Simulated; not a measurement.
Reaction (isomerisation): `CO[SiH2]CO` → `CC(O)[SiH2]O`

Gas-phase electronic energies from the program, PBE0-D4/def2-TZVP geometries. CCSD(T)/CBS is the MP2 limit (def2-TZVPP, def2-QZVPP) plus CCSD(T) − MP2 in def2-TZVPP, frozen cores. Functionals use def2-TZVPP. B3LYP here is the variant with VWN-RPA as its local correlation; programs differ in this. One conformer a species, not always the lowest.

`CO[SiH2]CO`:

```xyz
13

C    -0.987    1.325    1.034
O    -0.199    0.178    1.258
Si   -0.185   -1.109    0.224
C     0.806   -0.621   -1.300
O     2.073   -0.084   -0.940
H    -0.888    1.983    1.898
H    -2.046    1.066    0.913
H    -0.663    1.875    0.142
H    -1.577   -1.485   -0.161
H     0.481   -2.205    0.965
H     0.994   -1.500   -1.924
H     0.239    0.083   -1.929
H     1.952    0.493   -0.180
```

`CC(O)[SiH2]O`:

Z-matrix (Å, degrees):
```
C
C 1 1.513
H 1 1.093 2 111.1
H 1 1.093 2 110.5 3 -120.0
H 1 1.092 2 110.5 3 119.9
O 2 1.442 1 107.1 3 62.4
Si 2 1.892 1 113.5 3 -54.0
H 2 1.099 1 108.9 3 -178.8
H 6 0.961 2 108.4 1 166.1
O 7 1.647 2 108.6 1 60.9
H 7 1.495 2 106.7 1 -179.1
H 7 1.485 2 114.0 1 -58.0
H 10 0.961 7 114.3 2 41.5
```

| level | ΔE (kcal/mol) |
| --- | --- |
| BLYP-D4 | -13.7 |
| r2SCANh-D4 | -15.8 |
| PBE-QIDH | -16.2 |
| B3LYP | -13.6 |
| r2SCAN0 | -15.8 |
| BHLYP | -13.9 |
| HF/def2-TZVPP | -12.7 |
| MP2/CBS(def2) | -17.7 |

Problem. What does CCSD(T)/CBS give? (An estimate is asked.)

Solution. The calculation gave: -16.3 kcal/mol. The listed levels differ from it by 2.6, 0.5, 0.1, 2.7, 0.5, 2.4, 3.6, -1.4 kcal/mol.

Largest T1 diagnostic among the species: 0.011.

From BLYP to BHLYP (50 % exact exchange), in def2-TZVPP and without D4, ΔE moves by −0.8 kcal/mol. In def2-TZVPP, CCSD(T) changes the Hartree–Fock value by −3.1 kcal/mol (the triples alone add −0.3 kcal/mol) and MP2 changes it by −4.5 kcal/mol.

CCSD(T)/CBS has its own doubt, a few kJ/mol and more with outer-core shells, so smaller differences from it don't rank the levels.

Wall times of runs on species here (13 atoms): BLYP-D4/def2-TZVPP single point (2 runs), 2.1 to 2.5 s each; PBE0-D4/def2-TZVPP single point (2 runs), 2.7 to 3.3 s each; r2SCANh-D4/def2-TZVPP single point (2 runs), 4.4 to 6 s each; PBE0-D4/def2-TZVP relaxation (2 runs), 37 to 52 s each; PBE0-D4/def2-TZVP vibrational analysis (2 runs), 2.6 to 3 min each; CCSD(T)/def2-TZVPP single point (2 runs), 3.2 to 3.9 min each. They ran on 4 threads of Arm Neoverse V1 or Arm Neoverse V2. The hosts were shared, so the times are rough. The program was a development build.
